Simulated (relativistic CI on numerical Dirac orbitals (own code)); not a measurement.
# Ra XXIII: computed level list

These numbers are calculated, not measured: Dirac-Coulomb-Breit CI, separate exchange-only KLI orbitals for each configuration, QED by a radiative potential, unscaled Slater integrals (own radial code, finite nucleus).

Configuration list (outside the closed core [Kr] 4d10): 4f14 5s2 5p4, 4f14 5s 5p5, 4f14 5s2 5p3 5d, 4f14 5p6, 4f14 5s 5p4 5d, 4f14 5s2 5p3 5f, 4f13 5s2 5p5, 4f14 5s 5p4 5f, 4f14 5s2 5p3 5g, 4f14 5p5 5d, 4f14 5s2 5p3 6s, 4f14 5s 5p3 5d2, 4f14 5s 5p4 5g, 4f14 5s2 5p2 5d 5f, 4f14 5s2 5p3 6p, 4f13 5s2 5p4 5d, 4f14 5p5 6s, 4f14 5s 5p4 6s, 4f14 5s2 5p3 6d, 4f14 5s 5p3 5d 6s, 4f14 5s2 5p2 5f 6s, 4f14 5s2 5p2 5d2, 4f14 5s2 5p 5d3, 4f14 5s 5p2 5d3, 4f14 5s2 5p 5d2 5f, 4f14 5s 5p2 5d2 5f, 4f14 5p4 5d2, 4f14 5p3 5d3, 4f14 5p3 5d2 5f, 4f13 5p5 5d2, 4f14 5s2 5p2 5d 6s, 4f14 5s2 5p 5d2 6s, 4f14 5s 5p2 5d2 6s, 4f14 5s2 5p 5d 5f 6s, 4f14 5s 5p2 5d 5f 6s, 4f14 5p5 5f, 4f13 5p6 5f, 4f14 5s2 5p2 6s2, 4f14 5s2 5p 5d 6s2, 4f14 5s 5p2 5d 6s2, 4f14 5s2 5p 5f 6s2, 4f14 5s 5p2 5f 6s2. Double excitations out of closed p, d and f shells are left out; levels of such configurations are missing from the list, as are those of other unlisted configurations, and high levels can miss mixing partners. These lack a partner that the ground configuration has and come out too high: 4f13 5s2 5p4 5d, 4f14 5s2 5p3 5g, 4f14 5s 5p4 5g, 4f14 5s2 5p3 6p, 4f14 5s2 5p3 6d.

The lowest level is 4f14 5s2 5p4 3P_2, with 69 % of that term; Hund's rules for 4f14 5s2 5p4 give 3P with J = 2, in agreement.

```
No.    Configuration  Term  J  E (cm⁻¹)    %  Lifetime (s)
  1     4f14 5s2 5p4    3P  2         0   69              
  2     4f14 5s2 5p4    1S  0     41920   61      2.29e-01
  3     4f14 5s2 5p4    3P  1    378600   99      8.90e-07
  4     4f14 5s2 5p4    1D  2    399631   69      1.59e-06
  5      5p3(2D°) 5d   3F°  2    712780   30      1.90e-10
  6      5p3(2P°) 5d   3D°  1    723508   27      1.06e-10
  7      5p3(2P°) 5d   3P°  0    725572   57      3.08e-08
  8      5p3(2P°) 5d   3F°  3    729255   28      2.67e-08
  9      5p3(2P°) 5d   3P°  2    781658   27      6.64e-11
 10      5p3(2P°) 5d   3F°  4    788257   47      2.52e-04
 11     4f14 5s2 5p4    3P  0    795716   61      3.74e-07
 12      5p3(2P°) 5d   3D°  3    852512   34      3.41e-12
 13      5p3(2D°) 5d   3P°  1    860206   31      6.40e-12
 14      4f14 5s 5p5   3P°  2    881349   65      4.15e-12
 15      4f14 5s 5p5   1P°  1    929212   36      3.10e-12
 16      5p3(4S°) 5d   5D°  0   1071426   48      1.55e-10
 17      5p3(2D°) 5d   3D°  1   1071640   47      3.47e-11
 18      5p3(2D°) 5d   3F°  2   1072724   44      1.61e-10
 19      5p3(2D°) 5d   3F°  3   1088780   36      1.01e-10
 20      5p3(2D°) 5d   3G°  4   1109732   52      4.50e-06
 21      5p3(2P°) 5d   3F°  2   1134582   60      1.66e-11
 22      5p3(2D°) 5d   3D°  3   1139540   59      4.01e-11
 23      5p3(4S°) 5d   5D°  4   1142877   50      1.20e-06
 24      5p3(2D°) 5d   1S°  0   1155647   38      7.50e-10
 25      5p3(4S°) 5d   3D°  1   1157359   38      3.73e-11
 26      5p3(2D°) 5d   3F°  4   1168825   68      4.43e-06
 27      5p3(2D°) 5d   3P°  2   1175238   41      1.00e-12
 28      5p3(4S°) 5d   3D°  3   1175674   49      9.90e-13
 29      5p3(2D°) 5d   3G°  5   1175909   99      4.51e-06
 30      5p3(2D°) 5d   3S°  1   1178286   41      9.57e-13
 31      5p3(2P°) 5d   3D°  2   1212972   47      1.03e-10
 32      5p3(2P°) 5d   3D°  1   1213807   36      1.04e-12
 33      5p3(2P°) 5d   1F°  3   1227594   36      8.39e-10
 34      5p3(4S°) 5d   3D°  2   1246103   41      2.87e-12
 35      5p3(4S°) 5d   3D°  1   1256222   31      1.75e-12
 36      5p3(2D°) 5d   1F°  3   1268270   46      2.33e-12
 37      4f14 5s 5p5   3P°  0   1279398   61      2.77e-12
 38      5p3(2D°) 5d   1D°  2   1284749   38      1.39e-12
 39      4f14 5s 5p5   1P°  1   1331500   35      1.51e-12
 40     4f13 5s2 5p5    3F  4   1438555   76      1.65e-08
 41     4f13 5s2 5p5    1F  3   1441502   48      9.61e-09
 42  5p2(1S) 5d2(3F)    3F  2   1445484   36      7.02e-11
 43     4f13 5s2 5p5    3G  5   1448909  100      4.71e-07
 44     4f13 5s2 5p5    1D  2   1466167   57      5.37e-09
 45  5p2(1S) 5d2(3P)    3P  0   1481570   51      7.57e-11
```

Energies count from the lowest computed level; ° marks odd parity; lifetimes are radiative, by E1, M1, E2, M2, E3 decay to levels of this space only. Percentages are summed over parent terms; the parents shown are those of the largest component, closed shells are left out there.

The mean weight of the leading LS term, summed over parents, in these 45 levels is 50 %, and that of the leading jj configuration (from the same eigenvectors) 89 %, so jj coupling describes them better and the LS labels are nominal.

At this charge energies of transitions that change n are usually good to better than 1 %, and those within a shell (Δn = 0) to a few per cent.

LS names give the leading component of a level, which can be under half, so a name can repeat, a term be missing and a line seem to break the LS rules.

Timing: the run behind this needed 15 s on one thread of Arm Neoverse V2. The host was shared with other jobs.
